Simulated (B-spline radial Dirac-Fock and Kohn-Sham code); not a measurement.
## Bk⁷⁺: input and output of one calculation

ΔSCF core binding energies without Breit or QED terms, calculated with an atomic code on a B-spline grid. Keys: rel is the Hamiltonian (dirac, or spin-free x2c and nr, where L3 and M5 stand for the whole 2p and 3d shells), method is hf or an exchange,correlation pair (spin-unpolarised, also for the hole states), nuc the nuclear model, radius_factor scales its radius, rmax is the box in bohr, h the logarithmic mesh step, order the B-spline order, points the quadrature points per cell, c_factor scales the speed of light, and damp, ndamp, maxit and tol steer the iteration. The run stops when the commutator error falls below 10·tol·max(1, Z/10), or the numerical noise floor, and the energy has settled to about 1e-8 Ha; the virial ratio is −V/T.

Input (task.json):

```json
{"items": [{"Z": 97, "q": 7, "cfg": [[1, 0, 2], [2, 0, 2], [2, 1, 6], [3, 0, 2], [3, 1, 6], [3, 2, 10], [4, 0, 2], [4, 1, 6], [4, 2, 10], [4, 3, 14], [5, 0, 2], [5, 1, 6], [5, 2, 10], [5, 3, 4], [6, 0, 2], [6, 1, 6]], "A": 247, "rrms": 5.8153, "do": "settings", "holes": ["K", "L3", "M5"],
  "settings": [{"rel": "dirac", "method": "hf", "nuc": "fermi", "radius_factor": 1.0, "rmax": 45.0, "h": 0.3, "order": 8, "points": 10, "c_factor": 1.0, "maxit": 60, "damp": 0.5, "ndamp": 3, "tol": 0.0001}]}]}
```

Command: `python xray2_run.py task.json out`

Ground-state iterations:

```
iter   energy (Ha)        error
   1   -32151.99259814  4.53e+00
   2   -32169.37619539  5.78e-01
   3   -32172.71577835  1.71e-01
   4   -32173.00479805  6.40e-02
   5   -32173.03790238  2.01e-02
   6   -32173.04161596  5.17e-03
   7   -32173.04196023  4.34e-04
   8   -32173.04196211  9.56e-05
   9   -32173.04196220  2.11e-06
```

The ground state converged in 9 iterations, with total energy -32173.04196 Ha, virial ratio 1.79352 and highest orbital energy -109.99 eV. ΔSCF binding energies: K (1s) 132554.8 eV, L3 (2p3/2) 19623.4 eV, M5 (3d5/2) 4257.3 eV.
